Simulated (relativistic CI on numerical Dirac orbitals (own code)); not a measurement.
Sg³⁷⁺: what numerical and physical settings do to a radial Dirac CI calculation

Reference input:

```
atom Sg  Z=106  charge=37  electrons=69
nucleus A=269  rms_radius_fm=5.9666
hamiltonian dirac-coulomb  breit=on  qed=on  c_scale=1
orbitals kli  potential=per-configuration
slater_scale 1
correlation none
mixing on
grid step=0.0125 r_max=5.3
scf mixing=0.4 start=green max_iterations=150 tolerance=2e-08 node_fill=0.05
configurations
  [Xe] 4f14 5d
  [Xe] 4f14 5f
end
```

Computed lowest total energy -39966.02476 Ha, first excitation 238728.6 cm⁻¹, 23 SCF steps. Runs with settings changed; * marks those that are bad on purpose:

| Changed | Outcome | Lowest level | ΔE (Ha) | First excitation (cm⁻¹) | SCF steps | Message |
| --- | --- | --- | --- | --- | --- | --- |
| Slater scale 1.2, Breit term off, SCF mixing 0.05 | converged | 5d 2D_3/2 | -63.8 | 242437.2 | 28 |  |
| grid step 0.03 | converged | 5d 2D_3/2 | 0.00066 | 238728.4 | 23 |  |
| grid step 0.008, SCF tolerance 1e-06, nuclear radius 5.37 fm | converged | 5d 2D_3/2 | -9.85 | 238714.6 | 20 |  |
| SCF mixing 0.05 | converged | 5d 2D_3/2 | -3.13e-10 | 238728.6 | 28 |  |
| iteration limit 1 * | not converged |  |  |  | 1 | SCF of 1s2 2s2 2p6 3s2 3p6 3d10 4s2 4p6 4d10 4f14 5s2 5p6 5d did not converge |
| Slater scale 5 * | converged | 5d 2D_3/2 | 0 | 238728.6 | 23 |  |
